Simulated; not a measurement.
Species: Ru V. Configuration: [Ar] 3d10 4s2 4p5 4d4 5p1 (not the ground configuration).

Calculated with a radial shooting solver on a logarithmic mesh with Libxc functionals: Dirac Kohn-Sham, PBE, spin-unpolarised, spherical densities, finite nucleus; open shells fill j = l - 1/2 first; Fermi nuclear charge, rms radius 4.4809 fm.

Energy parts (eV):
| part | energy |
|---|---|
| total | -123142.544 |
| kinetic | 128155.729 |
| electron-nucleus | -295518.041 |
| Hartree | 47798.080 |
| exchange-correlation | -3578.313 |

Orbitals (lengths in bohr, moments of r in powers of bohr; <r^-3> diverges for s and p1/2; r(max) is where P^2 peaks):
1s1/2: occ. 2; eigenvalue (eV) -21988.49; <r> 0.03344; <1/r> 45.88; r(max) 0.02171
2s1/2: occ. 2; eigenvalue (eV) -3214.680; <r> 0.1453; <1/r> 10.49; r(max) 0.1230
2p1/2: occ. 2; eigenvalue (eV) -2975.260; <r> 0.1236; <1/r> 10.47; r(max) 0.09548
2p3/2: occ. 4; eigenvalue (eV) -2844.324; <r> 0.1284; <1/r> 9.921; <r^-3> 2802; r(max) 0.09947
3s1/2: occ. 2; eigenvalue (eV) -617.1529; <r> 0.4022; <1/r> 3.627; r(max) 0.3617
3p1/2: occ. 2; eigenvalue (eV) -524.2651; <r> 0.3953; <1/r> 3.529; r(max) 0.3484
3p3/2: occ. 4; eigenvalue (eV) -502.0155; <r> 0.4060; <1/r> 3.396; <r^-3> 483.1; r(max) 0.3580
3d3/2: occ. 4; eigenvalue (eV) -337.6692; <r> 0.3815; <1/r> 3.219; <r^-3> 72.22; r(max) 0.2993
3d5/2: occ. 6; eigenvalue (eV) -333.3293; <r> 0.3850; <1/r> 3.185; <r^-3> 68.52; r(max) 0.3021
4s1/2: occ. 2; eigenvalue (eV) -134.5567; <r> 0.9939; <1/r> 1.385; r(max) 0.9061
4p1/2: occ. 2; eigenvalue (eV) -106.0092; <r> 1.062; <1/r> 1.278; r(max) 0.9512
4p3/2: occ. 3; eigenvalue (eV) -102.2979; <r> 1.087; <1/r> 1.241; <r^-3> 80.93; r(max) 0.9739
4d3/2: occ. 4; eigenvalue (eV) -58.1209; <r> 1.314; <1/r> 1.001; <r^-3> 8.500; r(max) 1.115
4d5/2: occ. 0; eigenvalue (eV) -57.6195; <r> 1.324; <1/r> 0.9928; <r^-3> 8.050; r(max) 1.123
4f5/2: occ. 0; eigenvalue (eV) -21.1109; <r> 2.548; <1/r> 0.4856; <r^-3> 0.2763; r(max) 2.118
4f7/2: occ. 0; eigenvalue (eV) -21.1008; <r> 2.551; <1/r> 0.4850; <r^-3> 0.2746; r(max) 2.121
5s1/2: occ. 0; eigenvalue (eV) -42.2482; <r> 2.301; <1/r> 0.5731; r(max) 2.139
5p1/2: occ. 1; eigenvalue (eV) -34.5649; <r> 2.570; <1/r> 0.5107; r(max) 2.380
5p3/2: occ. 0; eigenvalue (eV) -33.8786; <r> 2.617; <1/r> 0.4999; <r^-3> 15.06; r(max) 2.429

The highest occupied level is 5p1/2 at -34.565 eV. The configuration is held as typed, so some empty levels lie below it. The density falls to 0.001 e/bohr^3 at r = 3.70 bohr. The electron density at the nucleus is 1.101e+05 e/bohr^3.

The run behind this took 0.13 s on one thread (processor not recorded).
